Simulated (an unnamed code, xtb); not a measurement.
Conformer energy: GFN2-xTB against PBE0 for 8 period-3 main-group species (kcal/mol; each level at its own relaxed geometries; xtb for GFN2-xTB; the unnamed code for the rest; where no basis is named, def2-TZVP; DFT functionals carry a dispersion term only where D3 is named).

| species | quantity | GFN2-xTB |
|---|---|---|
| C3H12Si2 (SMILES CCC([SiH3])[SiH3]), singlet | CCC([SiH3])[SiH3] (Cs) above CCC([SiH3])[SiH3] (C1) [another conformation, C–C–C–Si torsions 64/65° against 61/174°] | -0.2 |
| H6O3Si2 (SMILES O[Si](O)(O)[SiH3]), singlet | O[Si](O)(O)[SiH3] (Cs) above O[Si](O)(O)[SiH3] (C1) [another conformation, H–O–Si–Si torsions 60/180° against 56/96/165°] | 2.7 |
| CH6Cl2Si2 (SMILES [SiH3]C[SiH](Cl)Cl), singlet | [SiH3]C[SiH](Cl)Cl (Cs) above [SiH3]C[SiH](Cl)Cl (C1) [another conformation, Cl–Si–C–Si torsions 60° against 58/178°] | -0.5 |
| C2H6Cl2Si (SMILES ClCC[SiH2]Cl), singlet | ClCC[SiH2]Cl (C1) above ClCC[SiH2]Cl (C1) [another conformation, Cl–C–C–Si torsions 55° against 179°] | -0.4 |
| C2H9ClSi2 (SMILES C[SiH2][SiH2]CCl), singlet | C[SiH2][SiH2]CCl (C1) above C[SiH2][SiH2]CCl (C1) [another conformation, C–Si–Si–C torsions 171° against 73°] | -0.1 |
| C2H8F2Si2 (SMILES FC[SiH]([SiH3])CF), singlet | FC[SiH]([SiH3])CF (C1) above FC[SiH]([SiH3])CF (C1) [another conformation, F–C–Si–Si torsions 50/57° against 54/179°] | -1.2 |
| C2H7FSi (SMILES FCC[SiH3]), singlet | FCC[SiH3] (C1) above FCC[SiH3] (Cs) [another conformation, F–C–C–Si torsions 54° against 180°] | 0.1 |
| CH9NSi2 (SMILES [SiH3]CN[SiH3]), singlet | [SiH3]CN[SiH3] (C1) above [SiH3]CN[SiH3] (C1) [another conformation, Si–C–N–Si torsions 44° against 156°] | 1.0 |

Q: Predict the sign and size of the difference between GFN2-xTB and PBE0 for these rows.

A: Over these rows GFN2-xTB lies above PBE0 in 1 and below it in 7. Mean signed difference -0.56 kcal/mol (median -0.72), mean absolute 0.98 kcal/mol. Range: -1.8 (C2H8F2Si2 (SMILES FC[SiH]([SiH3])CF), singlet) to +1.7 (H6O3Si2 (SMILES O[Si](O)(O)[SiH3]), singlet); nearest: CH9NSi2 (SMILES [SiH3]CN[SiH3]), singlet.

```
species                                                                                                                                                          quantity  GFN2-xTB  PBE  PBE0  GFN2-xTB − PBE0
----------------------------------------------  -------------------------------------------------------------------------------------------------------------------------  --------  ---  ----  ---------------
C3H12Si2 (SMILES CCC([SiH3])[SiH3]), singlet         CCC([SiH3])[SiH3] (Cs) above CCC([SiH3])[SiH3] (C1) [another conformation, C–C–C–Si torsions 64/65° against 61/174°]      -0.2  0.6   0.6             -0.8
H6O3Si2 (SMILES O[Si](O)(O)[SiH3]), singlet     O[Si](O)(O)[SiH3] (Cs) above O[Si](O)(O)[SiH3] (C1) [another conformation, H–O–Si–Si torsions 60/180° against 56/96/165°]       2.7  0.9   1.0             +1.7
CH6Cl2Si2 (SMILES [SiH3]C[SiH](Cl)Cl), singlet      [SiH3]C[SiH](Cl)Cl (Cs) above [SiH3]C[SiH](Cl)Cl (C1) [another conformation, Cl–Si–C–Si torsions 60° against 58/178°]      -0.5  0.3   0.2             -0.7
C2H6Cl2Si (SMILES ClCC[SiH2]Cl), singlet                            ClCC[SiH2]Cl (C1) above ClCC[SiH2]Cl (C1) [another conformation, Cl–C–C–Si torsions 55° against 179°]      -0.4  0.8   0.7             -1.1
C2H9ClSi2 (SMILES C[SiH2][SiH2]CCl), singlet                C[SiH2][SiH2]CCl (C1) above C[SiH2][SiH2]CCl (C1) [another conformation, C–Si–Si–C torsions 171° against 73°]      -0.1  0.4   0.4             -0.6
C2H8F2Si2 (SMILES FC[SiH]([SiH3])CF), singlet       FC[SiH]([SiH3])CF (C1) above FC[SiH]([SiH3])CF (C1) [another conformation, F–C–Si–Si torsions 50/57° against 54/179°]      -1.2  0.7   0.6             -1.8
C2H7FSi (SMILES FCC[SiH3]), singlet                                        FCC[SiH3] (C1) above FCC[SiH3] (Cs) [another conformation, F–C–C–Si torsions 54° against 180°]       0.1  0.8   0.8             -0.7
CH9NSi2 (SMILES [SiH3]CN[SiH3]), singlet                        [SiH3]CN[SiH3] (C1) above [SiH3]CN[SiH3] (C1) [another conformation, Si–C–N–Si torsions 44° against 156°]       1.0  1.5   1.4             -0.4
```

Energies are electronic, between relaxed structures, without zero-point terms. PBE0 is itself an approximate functional, so these are differences between two approximations. How the rows were picked: each rests on the lowest structure that PBE0 found for a species, and only if it has the bonds drawn (isomer and cluster sets apart). 191 such values of this class stand on points that pass the checks (modes over 15 cm⁻¹, clear bonding, no singlet with degenerate open orbitals and, where defined, T1 under 0.022 for singlets or 0.03 for open shells and <S²> within 0.1 of the pure value); species with a large T1 in CCSD(T) are not taken. For 59 of them GFN2-xTB reaches like points (same bonds, angles within 12°, torsions within 30°, angle sums at three-coordinate atoms within 8°) that pass too; the other 132 are left out, so the spread may be understated. These 8, one a species, are a random draw from those not tabulated elsewhere. Differences are taken before rounding.
